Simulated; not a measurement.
Reactions of C₃H₈BFO, SMILES `CCOB(C)F`.

Calculated with an electronic-structure code (gas phase, PBE0-D4/def2-TZVP geometries, no zero-point term in ΔE). CCSD(T)/CBS is the MP2 limit (def2-TZVPP, def2-QZVPP) plus CCSD(T) − MP2 in def2-TZVPP, frozen cores. This one scheme is used for every species. For As, Br outer-core shells are correlated without core-valence functions, which leaves a few kJ/mol of doubt a bond. Scalar relativity is left out up to krypton. One conformer a species, not always the lowest.

Question: Order these by ΔE at CCSD(T)/CBS, lowest first. (Best estimate.)
A. `CCOB(C)F` + `B[Si](O)(O)F` → `B[Si](O)(F)OC` + `COB(C)F`
B. `CCOB(C)F` + `CC(=O)O` → `CB(F)OC(C)=O` + `CCO`
C. `CCOB(C)F` + `[SiH3][AsH2]` → `CC[AsH][SiH3]` + `CB(O)F`
D. `CCOB(C)F` → `CBF` + `CC=O`
E. `CCOB(C)F` + HCl → `CCOB(C)Cl` + H–F
F. `CCOB(C)F` → `CB(O)F` + `C=C`
G. `CCOB(C)F` + HBr → `CCBr` + `CB(O)F`
H. `CCOB(C)F` + NH₃ → `CB(N)F` + `CCO`

Answer: C (-11.5 kcal/mol), G (-8.1 kcal/mol), H (+6.5 kcal/mol), B (+9.6 kcal/mol), E (+11.6 kcal/mol), F (+15.6 kcal/mol), A (+18.3 kcal/mol), D (+56.2 kcal/mol).

Largest T1 diagnostic: 0.015, for `CC(=O)O`.

Wall-clock times of runs on species here: PBE0-D4/def2-TZVP vibrational analysis (16 runs), 1.2 s to 3.4 min each. They ran on 2 to 4 threads of various AMD EPYC and Arm Neoverse processors (where recorded). Some shared hosts; development build.
